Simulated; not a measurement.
Reactions of `BN[SiH2]OC`.

Isolated molecules relaxed with PBE0-D4/def2-TZVP; ΔE leaves out vibrations. CBS: MP2 limit from def2 TZ/QZ plus the TZ coupled-cluster correction, frozen cores. This one scheme is used for every species. DFT in def2-TZVPP. B3LYP here is the variant with VWN-RPA as its local correlation; programs differ in this. For Ge outer-core shells are correlated without core-valence functions, which leaves a few kJ/mol of doubt a bond. Scalar relativity is left out up to krypton. One conformer a species, not always the lowest.

```csv
reaction,B3LYP-D4 (kJ/mol),CCSD/CBS(def2) (kJ/mol),MP2/CBS(def2) (kJ/mol),PBE-D4 (kJ/mol)
`BN[SiH2]OC` + `[NH2][Zn][SH]` → `C[S][Zn][NH2]` + `BN[SiH2]O`,-28,-31,-40,-34
`BN[SiH2]OC` + `S[CH2][GeH3]` → `BS[CH2][GeH3]` + `CO[SiH2]N`,26,28,22,17
`BN[SiH2]OC` + `[OH][GeH3]` → `CO[SiH2][O][GeH3]` + `BN`,-74,-72,-71,-66
`BN[SiH2]OC` + `[SH][GeH3]` → `CO[SiH2][S][GeH3]` + `BN`,-20,-16,-24,-30
`BN[SiH2]OC` + `S[Si]S` → `CS[Si]S` + `BN[SiH2]O`,-45,-49,-60,-53
```

**Question.** Give the CCSD(T)/CBS values in the same order. (An estimate is asked.)

**Answer.** Computed: -34, 25, -71, -20, -52 kJ/mol.

Largest T1 diagnostic: 0.015, for `S[Si]S`.

Wall times of runs on species here: PBE0-D4/def2-TZVP vibrational analysis (8 runs), 9 s to 2.3 min each. They ran on 2 to 4 threads of various Arm Neoverse and Intel Xeon processors (where recorded). Some shared hosts; development build.
